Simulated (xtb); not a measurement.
xtb was given this input:
```
$ xtb mol.xyz --gfn 1 --chrg -1 --hess --json

# file mol.xyz
9

C     -0.00450711    -0.16012117     1.14423294
N      0.05359214     0.63577940    -0.00002007
C     -0.02236646    -0.15868797    -1.14422288
H      0.82977693    -0.94369191     1.23989698
H      0.05529176     0.46516035     2.04681331
H     -0.95658511    -0.79311257     1.25393224
H      0.81031525    -0.94213013    -1.25387748
H      0.02334443     0.46772410    -2.04684276
H     -0.97604679    -0.79155078    -1.23984221
```

Problem. What is the computed harmonic frequencies (imaginary ones negative) (GFN1-xTB (xtb))?

Solution. 125, 304, 412, 1020, 1091, 1110, 1148, 1232, 1254, 1459, 1472, 1500, 1505, 1554, 1563, 2315, 2328, 2430, 2479, 2938, 2948 cm⁻¹. The input geometry is not a GFN1-xTB minimum (gradient norm 0.061 Ha/bohr), so these frequencies, and the zero-point energy from them, are not those of the relaxed ion.

Problem. Give the total energy at the level GFN1-xTB.

Solution. -10.778952 Ha

Problem. Give the partial charges in atom order at the level GFN1-xTB.

Solution. C1 0.14, N2 -0.76, C3 0.14, H4 -0.09, H5 -0.07, H6 -0.09, H7 -0.09, H8 -0.07, H9 -0.09

Problem. Estimate the zero-point energy that GFN1-xTB returns for this input.

Solution. 46.0 kcal/mol
